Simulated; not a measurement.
Results of a calculation; reference values are marked as such.
O III, configuration [He] 2s2 2p2. Code: a radial shooting solver on a logarithmic mesh with Libxc functionals. Model: non-relativistic Kohn-Sham, PBE, spin-polarised, spherical densities, point nucleus; open shells are filled with parallel spins first.

Normalised radial functions P(r) = r R(r), r in bohr:

r          2s up
0.01047   0.1083
0.01153   0.1182
0.01279   0.1298
0.01419   0.1424
0.01562   0.1549
0.01733   0.1695
0.01923   0.1852
0.02134   0.2019
0.02349   0.2184
0.02607   0.2372
0.02892   0.2569
0.03184   0.2760
0.03533   0.2974
0.0392    0.3193
0.04349   0.3415
0.04788   0.3620
0.05312   0.3837
0.05895   0.4046
0.06489   0.4224
0.072     0.4396
0.07989   0.4537
0.08864   0.4638
0.09758   0.4687
0.1083    0.4679
0.1201    0.4598
0.1322    0.4446
0.1467    0.4187
0.1628    0.3816
0.1807    0.3325
0.1989    0.2758
0.2207    0.2015
0.2448    0.1139
0.2695    0.0218
0.2991   -0.0890
0.3318   -0.2092
0.3682   -0.3359
0.4053   -0.4556
0.4497   -0.5841
0.499    -0.7063
0.5493   -0.8087
0.6095   -0.9028
0.6763   -0.9743
0.7504   -1.0186
0.826    -1.0327
0.9166   -1.0179
1.017    -0.9726
1.119    -0.9064
1.242    -0.8133
1.378    -0.7045
1.529    -0.5879
1.684    -0.4803
1.868    -0.3705
2.073    -0.2732
2.282    -0.1973
2.532    -0.1316
2.809    -0.0826
3.117    -0.0485
3.431    -0.0278
3.807    -0.0140

2s up: eigenvalue -60.067 eV, 1 radial node at r = 0.275 bohr, <r> = 1.02 bohr, 90 % of the charge inside 1.60 bohr.

Timing: the calculation behind this needed 0.07 s of wall time on one thread (processor not recorded).
